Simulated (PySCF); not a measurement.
Geometry:
```csv
atom,x (Å),y (Å),z (Å)
F1,3.005,-0.870,0.532
C2,2.597,-0.115,-0.545
O3,1.668,0.824,-0.173
C4,0.372,0.418,0.008
C5,0.002,-0.905,0.213
C6,-1.342,-1.212,0.378
C7,-2.306,-0.219,0.355
C8,-1.919,1.102,0.166
C9,-0.586,1.423,-0.010
H10,2.194,-0.808,-1.292
H11,3.466,0.427,-0.916
H12,0.749,-1.685,0.277
H13,-1.629,-2.245,0.540
H14,-3.351,-0.469,0.492
H15,-2.664,1.889,0.149
H16,-0.266,2.446,-0.167
```

Relativity neglected, one computed conformer, one averaged value for each set of equivalent atoms, no solvent model. Structure optimised with PBE0-D3(BJ)/def2-TZVP; shielding tensors at B97-2/pcSseg-2 (GIAO); PySCF 2.14.

Scale: TMS for ¹³C (σ = 185.38 ppm) and ¹H (σ = 31.64 ppm); ¹⁹F (σ = 175.98 ppm) against CFCl3; ¹⁷O (σ = 327.66 ppm) against H2O (reference shieldings calculated alike).

| atoms | nucleus | count | δ (ppm) |
| --- | --- | --- | --- |
| C6/C8 | ¹³C | 2 | 136.6 |
| H12/H16 | ¹H | 2 | ? |
| H13/H15 | ¹H | 2 | 7.60 |
| O3 | ¹⁷O | 1 | ? |
| C5/C9 | ¹³C | 2 | 121.5 |
| C7 | ¹³C | 1 | 128.5 |
| C2 | ¹³C | 1 | 106.5 |
| F1 | ¹⁹F | 1 | -164.6 |
| H10/H11 | ¹H | 2 | 5.77 |
| C4 | ¹³C | 1 | ? |
| H14 | ¹H | 1 | 7.31 |

Question: Fill in the missing shifts.

Answer: 
- C4: 166.4 ppm, aromatic carbon bearing oxygen; σ withdrawal by the attached heteroatom moves it downfield of the ring CH carbons
- H12/H16: 7.36 ppm, hydrogen on an aromatic CH; the ring current deshields protons in the ring plane
- O3: 155.6 ppm, ether oxygen

Shifts are as computed. Against solution values, carbons near 30 ppm lie about +3 ppm off and those near 130 ppm about +7 ppm. Of 1211 compounds with measured shifts, 218 miss one by over three times the rms of a fit or turn the order of signals round; such compounds aren't used in these exercises. Unscaled 19F shifts against computed CFCl3 carry errors that often reach 10 to 50 ppm. Experimental scales use liquid or dissolved standards, which lie at an offset from isolated H2O (liquid H2O: subtract about 36 ppm).

Timing: the B97-2/pcSseg-2 NMR shielding run behind this (16 atoms in its input) took 3.1 min on 2 threads of Intel Xeon at 2.5 GHz, with a peak memory of 2.8 GiB. The host was shared, so the time is rough.
